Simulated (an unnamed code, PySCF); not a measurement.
C5H5F, SMILES F/C=C/C=C=C. Atoms are numbered in the order given.

```xyz
11

C     -0.7751    -2.6384     0.0000
C      0.1321    -1.6964     0.0000
C      1.0434    -0.7431     0.0000
C      0.8026     0.7061     0.0000
C     -0.4015     1.2873     0.0000
F     -0.5427     2.6166     0.0000
H     -1.1718    -3.0533     0.9350
H     -1.1718    -3.0533    -0.9350
H      2.0963    -1.0511     0.0000
H      1.6801     1.3584     0.0000
H     -1.3581     0.7560     0.0000
```
Charge 0, spin multiplicity 1.

The structure is a stationary point at B3LYP-D3(BJ)/def2-SVP. The structure was generated by enumeration; whether it is a known compound was not checked. The values are those of a single conformer.

Vertical ionisation energy (IE) and electron affinity (EA) in eV. Rows of orbital energies are one-electron estimates. Where ΔSCF, EOM or ADC give a negative EA the extra electron is unbound and the value depends on the basis.

| level | IE | EA |
|---|---|---|
| −ε(HOMO), −ε(LUMO), PBE0/def2-TZVP (PySCF) | 6.56 | 0.98 |
| −ε(HOMO), −ε(LUMO), PBE/def2-TZVP (PySCF) | 5.49 | 1.87 |
| ΔSCF, CAM-B3LYP/def2-SVPD (unnamed code), final states of multiplicity 2 and 2 | 8.70 | -0.76 |
| ΔSCF, PBE/def2-SVPD (unnamed code), final states of multiplicity 2 and 2 | ? | ? |

### Question
Complete the blanks. (Estimate from the structure and the level; the computed values follow.)

### Answer

- ΔSCF, PBE/def2-SVPD (unnamed code), final states of multiplicity 2 and 2, IE: 8.49
- ΔSCF, PBE/def2-SVPD (unnamed code), final states of multiplicity 2 and 2, EA: -0.75

### Question
What vertical singlet–triplet gap does ΔSCF give with CAM-B3LYP/def2-SVPD (unnamed code) and with PBE/def2-SVPD (unnamed code)? (An estimate is asked for; the answer gives what the named calculation found.)

### Answer
3.13 and 2.99 eV (triplet above singlet where positive).
